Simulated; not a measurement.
Ds, 110 electrons, occupied as [Rn] 5f14 6d8 7s1 7p1 (a chosen configuration; the ground configuration is not known).

All-electron calculation, scalar-relativistic Kohn-Sham, PBEsol, spin-polarised, spherical densities, finite nucleus; open shells are filled with parallel spins first (spin-orbit coupling, left out, can overturn this in heavy ions); Fermi nuclear charge, rms radius 6.05 fm (estimated from 0.836 A^(1/3) + 0.57 fm). Program: a radial shooting solver on a logarithmic mesh with Libxc functionals.

Energy parts (hartree):
| part | energy |
|---|---|
| total | -44664.2091 |
| kinetic | 58182.4529 |
| electron-nucleus | -118205.5940 |
| Hartree | 16008.2576 |
| exchange-correlation | -649.3256 |

Orbitals (lengths in bohr, moments of r in powers of bohr):
orbital  occ.  eigenvalue (hartree)      <r>   <1/r>
1s up       1             -6720.178  0.01016   178.4
1s down     1             -6720.177  0.01016   178.4
2s up       1             -1355.700  0.04263   42.15
2s down     1             -1355.697  0.04263   42.15
2p up       3             -1032.232  0.04256   30.60
2p down     3             -1032.230  0.04256   30.60
3s up       1             -361.3476   0.1111   15.09
3s down     1             -361.3463   0.1111   15.09
3p up       3             -274.8048   0.1202   11.96
3p down     3             -274.8035   0.1202   11.96
3d up       5             -220.1049   0.1107   10.80
3d down     5             -220.1029   0.1107   10.80
4s up       1             -101.9713   0.2371   6.606
4s down     1             -101.9689   0.2371   6.606
4p up       3             -73.94342   0.2648   5.422
4p down     3             -73.94112   0.2648   5.422
4d up       5             -53.12370   0.2734   4.857
4d down     5             -53.12105   0.2734   4.857
4f up       7             -33.48906   0.2601   4.502
4f down     7             -33.48654   0.2601   4.502
5s up       1             -25.84788   0.4698   3.122
5s down     1             -25.84271   0.4698   3.122
5p up       3             -16.56707   0.5418   2.568
5p down     3             -16.56226   0.5418   2.568
5d up       5              -9.06190   0.6138   2.186
5d down     5              -9.05668   0.6136   2.187
5f up       7              -2.18855   0.7525   1.729
5f down     7              -2.17885   0.7508   1.732
6s up       1              -4.48909   0.9750   1.396
6s down     1              -4.46994   0.9729   1.399
6p up       3              -2.08780    1.228   1.068
6p down     3              -2.05198    1.222   1.074
6d up       5              -0.34475    1.864  0.6945
6d down     3              -0.28461    1.850  0.7021
7s up       1              -0.40217    2.533  0.5005
7s down     0              -0.33306    2.560  0.4969
7p up       1              -0.08915    4.154  0.3022

The highest occupied level is 7p up at -2.426 eV. The configuration is held as typed, so some empty levels lie below it. The spin density at the nucleus is 1324 e/bohr^3 (1s 3, 2s -3, 3s 2, 4s 2, 5s 1, 6s -65, 7s 1384). The density falls to 0.001 e/bohr^3 at r = 4.74 bohr. The electron density at the nucleus is 3.357e+07 e/bohr^3 (large components only). Summed over all electrons, <r^2> = 90.79 bohr^2, which gives a Langevin (diamagnetic) susceptibility term of -71.9 x 10^-6 cm^3/mol. Spin moment in Bohr magnetons: 4.

The run behind this took 0.51 s on one thread (processor not recorded).
